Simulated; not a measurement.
The numbers below are computed, except where a source is named.
Species: the uranium ion U68+. Configuration: [Ar] 3d6 (the NIST ground configuration). Code: a radial shooting solver on a logarithmic mesh with Libxc functionals. Model: scalar-relativistic Kohn-Sham, PBE, spin-polarised, spherical densities, finite nucleus; open shells are filled with parallel spins first (spin-orbit coupling, left out, can overturn this in heavy ions); Fermi nuclear charge, rms radius 5.8571 fm.

Normalised radial functions P(r) = r R(r), r in bohr:

```
   r/bohr * 2p down, o 3d up, + 3d down (the largest magnitude, 4.2, reaches the edge; | marks zero, & curves that meet)
0.0006788 &
0.0007532 &
0.0008425 &
0.0009349 &
 0.001046 &*
  0.00116 &*
 0.001298 &*
  0.00144 &*
 0.001598 &*
 0.001787 &*
 0.001983 & *
 0.002218 & *
 0.002461 & *
 0.002753 &  *
 0.003055 &  *
 0.003417 &   *
 0.003791 &   *
 0.004207 &    *
 0.004705 &     *
 0.005221 &      *
 0.005839 &       *
 0.006479 &         *
 0.007247 &          *
 0.008042 &            *
 0.008995 &              *
 0.009981 |&               *
  0.01107 |&                  *
  0.01239 |&                     *
  0.01374 |&                        *
  0.01537 | &                          *
  0.01706 | &                              *
  0.01908 |  &                                 *
  0.02117 |   &                                   *
  0.02368 |    &                                      *
  0.02628 |     &                                        *
  0.02916 |      &                                          *
  0.03261 |        &                                           *
  0.03618 |          &                                          *
  0.04047 |             &                                        *
  0.04491 |                &                                     *
  0.05023 |                   &                                *
  0.05574 |                      &                          *
  0.06234 |                         &                   *
  0.06917 |                            &           *
  0.07676 |                               &   *
  0.08585 |                             *    &
  0.09526 |                       *            &
   0.1066 |                 *                   &
   0.1182 |            *                       &
   0.1322 |        *                          &
   0.1467 |     *                          &
   0.1641 |  *                         &
   0.1821 | *                      &
   0.2021 |*                  &
    0.226 *              &
   0.2508 *          &
   0.2805 *      &
   0.3113 *    &
   0.3482 *  &
   0.3863 *&
   0.4321 *&
   0.4794 &
```

2p down: eigenvalue -22911 eV, 0 radial nodes, <r> = 0.0531 bohr, 90 % of the charge inside 0.0867 bohr. 3d up: eigenvalue -8109.7 eV, 0 radial nodes, <r> = 0.130 bohr, 90 % of the charge inside 0.199 bohr. 3d down: eigenvalue -8074.4 eV, 0 radial nodes, <r> = 0.131 bohr, 90 % of the charge inside 0.200 bohr.

The run behind this needed 0.14 s on one thread (processor not recorded).
